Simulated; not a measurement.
Sm4+, 58 electrons, occupied as [Xe] 4f4 (the NIST ground configuration).

Method: Dirac Kohn-Sham, PBE, spin-unpolarised, spherical densities, point nucleus; open shells fill j = l - 1/2 first; computed with a radial shooting solver on a logarithmic mesh with Libxc functionals.

Energy parts (eV):
part                      energy
total                 -283856.17
kinetic                307847.97
electron-nucleus      -692622.95
Hartree                107302.05
exchange-correlation    -6383.23

Orbitals (lengths in bohr, moments of r in powers of bohr; r(90%) holds 90 % of the orbital's charge):
orbital  occ.  eigenvalue (eV)  r(90%)      <r^2>
1s1/2       2        -46684.90  0.0411  0.0007047
2s1/2       2        -7668.983   0.150    0.01105
2p1/2       2        -7271.005   0.133   0.008050
2p3/2       4        -6668.247   0.142   0.009293
3s1/2       2        -1722.792   0.374    0.07417
3p1/2       2        -1551.694   0.367    0.06936
3p3/2       4        -1429.678   0.385    0.07656
3d3/2       4        -1133.167   0.357    0.06161
3d5/2       6        -1106.685   0.363    0.06363
4s1/2       2        -384.4161   0.829     0.3760
4p1/2       2        -318.6860   0.859     0.3968
4p3/2       4        -291.6006   0.899     0.4354
4d3/2       4        -183.3061   0.986     0.5011
4d5/2       6        -178.4127    1.00     0.5161
4f5/2       4         -52.0553    1.41     0.8916
4f7/2       0         -51.3981    1.42     0.9082
5s1/2       2         -86.9558    1.92      2.021
5p1/2       2         -67.8857    2.12      2.442
5p3/2       4         -63.5468    2.23      2.683

The highest occupied level is 4f5/2 at -52.055 eV. The density falls to 0.001 e/bohr^3 at r = 3.16 bohr.

The run behind this took 0.15 s of wall time on one thread (processor not recorded).
